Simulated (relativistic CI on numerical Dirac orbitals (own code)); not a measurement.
**Level scheme of Dy⁷⁺**

Computed by Dirac-Coulomb-Breit CI, KLI orbitals optimised for each configuration, QED by a radiative potential, unscaled Slater integrals (own radial code, finite nucleus).

Configurations in the expansion (outside the closed core [Kr] 4d10): 4f⁹5s²5p², 4f¹¹5s², 4f¹⁰5s²5p, 4f¹¹5p², 4f¹⁰5s²5d, 4f¹¹5s5p, 4f¹⁰5s5p², 4f¹⁰5s²6s, 4f¹⁰5s²6p, 4f⁹5s²6s². The list is cut by size and lacks configurations that can hold low levels.

```tsv
No.	Configuration	Term	J	E (eV)	%	jj configuration (%)
1	4f⁹(6H°)5p²(3P)	⁸G°	15/2	0.0000	51	4f5/2^5 4f7/2^4 5p1/2^2 (35)
2	4f⁹(6H°)5p²(3P)	⁸G°	13/2	0.6846	35	4f5/2^5 4f7/2^4 5p1/2^2 (42)
3	4f⁹(6H°)5p²(3P)	⁸I°	11/2	1.0502	21	4f5/2^4 4f7/2^5 5p1/2^2 (40)
4	4f⁹(6H°)5p²(3P)	⁸I°	9/2	1.3415	33	4f5/2^5 4f7/2^4 5p1/2^2 (30)
5	4f⁹(6F°)5p²(3P)	⁸D°	11/2	1.5005	26	4f5/2^5 4f7/2^4 5p1/2^2 (39)
6	4f⁹(6H°)5p²(3P)	⁸I°	7/2	1.5300	50	4f5/2^4 4f7/2^5 5p1/2^2 (37)
7	4f⁹(6F°)5p²(3P)	⁸F°	9/2	1.6216	23	4f5/2^4 4f7/2^5 5p1/2^2 (33)
8	4f⁹(6H°)5p²(3P)	⁸I°	5/2	1.6328	62	4f5/2^4 4f7/2^5 5p1/2^2 (26)
9	4f⁹(6F°)5p²(3P)	⁸G°	7/2	1.8662	28	4f5/2^5 4f7/2^4 5p1/2^2 (34)
10	4f⁹(6F°)5p²(3P)	⁸G°	5/2	2.0740	43	4f5/2^4 4f7/2^5 5p1/2^2 (31)
11	4f⁹(6F°)5p²(3P)	⁸G°	3/2	2.2053	53	4f5/2^4 4f7/2^5 5p1/2^2 (40)
12	4f⁹(6F°)5p²(3P)	⁸G°	1/2	2.2972	60	4f5/2^5 4f7/2^4 5p1/2^2 (27)
13	4f⁹(4I°)5p²(1S)	⁴I°	15/2	3.5580	18	4f7/2^3 5p1/2^2 (54)
14	4f⁹(4F°)5p²(1S)	⁴F°	9/2	3.6135	22	4f7/2^3 5p1/2^2 (36)
15	4f⁹(4G°)5p²(3P)	⁶F°	11/2	3.9409	27	4f5/2^5 4f7/2^4 5p1/2^2 (32)
16	4f⁹(6H°)5p²(3P)	⁸G°	13/2	3.9572	41	4f5/2^4 4f7/2^5 5p1/2 5p3/2 (38)
17	4f⁹(6P°)5p²(3P)	⁸D°	5/2	4.1631	32	4f5/2^5 4f7/2^4 5p1/2^2 (28)
18	4f⁹(4K°)5p²(3P)	⁶I°	17/2	4.1906	24	4f5/2^5 4f7/2^4 5p1/2^2 (71)
19	4f⁹(6H°)5p²(3P)	⁸I°	15/2	4.1983	46	4f5/2^5 4f7/2^4 5p1/2 5p3/2 (37)
20	4f⁹(4M°)5p²(3P)	⁶L°	21/2	4.2122	31	4f5/2^5 4f7/2^4 5p1/2^2 (59)
21	4f⁹5s²5p²	⁶P°	7/2	4.2145	15	4f5/2^5 4f7/2^4 5p1/2^2 (41)
22	4f⁹(6H°)5p²(3P)	⁸G°	11/2	4.2322	43	4f5/2^4 4f7/2^5 5p1/2 5p3/2 (41)
23	4f⁹(4I°)5p²(3P)	⁶H°	13/2	4.2990	16	4f5/2^5 4f7/2^4 5p1/2^2 (42)
24	4f⁹(6P°)5p²(3P)	⁸D°	3/2	4.3013	33	4f7/2^3 5p1/2^2 (25)
25	4f⁹(4M°)5p²(3P)	⁶L°	19/2	4.3818	22	4f5/2^5 4f7/2^4 5p1/2^2 (57)
26	4f⁹(6H°)5p²(3P)	⁸G°	7/2	4.5018	16	4f5/2^5 4f7/2^4 5p1/2^2 (21)
27	4f⁹(6H°)5p²(3P)	⁸G°	9/2	4.5585	56	4f5/2^4 4f7/2^5 5p1/2 5p3/2 (35)
28	4f⁹(6H°)5p²(3P)	⁸I°	17/2	4.6265	45	4f5/2^5 4f7/2^4 5p1/2 5p3/2 (39)
29	4f⁹(4I°)5p²(3P)	⁶K°	11/2	4.6353	26	4f5/2^4 4f7/2^5 5p1/2^2 (38)
30	4f⁹(4M°)5p²(1S)	⁴M°	15/2	4.6914	25	4f5/2^4 4f7/2^5 5p1/2^2 (50)
31	4f⁹(4F°)5p²(3P)	⁶G°	5/2	4.8667	24	4f5/2^4 4f7/2^5 5p1/2^2 (43)
32	4f⁹(6P°)5p²(3P)	⁸D°	3/2	4.8694	20	4f7/2^3 5p1/2^2 (32)
33	4f⁹(4I°)5p²(3P)	⁶K°	9/2	4.9286	41	4f5/2^4 4f7/2^5 5p1/2^2 (31)
34	4f⁹(4M°)5p²(3P)	⁶N°	17/2	5.0044	17	4f5/2^4 4f7/2^5 5p1/2^2 (70)
35	4f⁹(4G°)5p²(3P)	⁶H°	9/2	5.0183	14	4f5/2^4 4f7/2^5 5p1/2^2 (34)
36	4f⁹(6H°)5p²(3P)	⁸G°	7/2	5.1306	33	4f5/2^3 4f7/2^6 5p1/2 5p3/2 (22)
37	4f⁹(4K°)5p²(3P)	⁶K°	15/2	5.1553	15	4f5/2^4 4f7/2^5 5p1/2^2 (41)
38	4f⁹(4P°)5p²(3P)	⁶D°	1/2	5.2245	29	4f5/2^5 4f7/2^4 5p1/2^2 (53)
39	4f⁹(4L°)5p²(3P)	⁶K°	19/2	5.2356	22	4f5/2^4 4f7/2^5 5p1/2^2 (65)
40	4f⁹(4F°)5p²(3P)	⁶F°	7/2	5.3159	11	4f5/2^5 4f7/2^4 5p1/2^2 (30)
41	4f⁹(4D°)5p²(3P)	⁶D°	5/2	5.3218	15	4f5/2^5 4f7/2^4 5p1/2^2 (44)
42	4f⁹(6F°)5p²(3P)	⁸F°	13/2	5.3399	44	4f5/2^4 4f7/2^5 5p1/2 5p3/2 (32)
43	4f⁹(6H°)5p²(3P)	⁸G°	5/2	5.4501	27	4f5/2^4 4f7/2^5 5p1/2 5p3/2 (25)
44	4f⁹(4K°)5p²(3P)	⁶L°	13/2	5.5077	13	4f5/2^4 4f7/2^5 5p1/2^2 (52)
45	4f⁹(4H°)5p²(3P)	⁶G°	13/2	5.5210	21	4f5/2^5 4f7/2^4 5p1/2^2 (49)
```

Energies count from the lowest computed level; ° marks odd parity. Percentages are summed over parent terms; the parents shown are those of the largest component, closed shells are left out there. Filled j subshells are mostly left out of the jj labels.

The mean weight of the leading LS term, summed over parents, in these 45 levels is 30 %, and that of the leading jj configuration (from the same eigenvectors) 40 %.

At this charge configurations can still be misplaced by up to about 7 % of their energy. Terms inside the open d or f shell come out 10 to 20 % too wide with unscaled integrals. Levels and lines within the n = 5 or 6 shells can be off by up to 10 % or somewhat more, and those that change n by about 2 %, since core polarisation is missing.

LS names give the leading component of a level, which can be under half, so a name can repeat, a term be missing and a line seem to break the LS rules.

The run behind this took 17 s of wall time on one thread (processor not recorded).
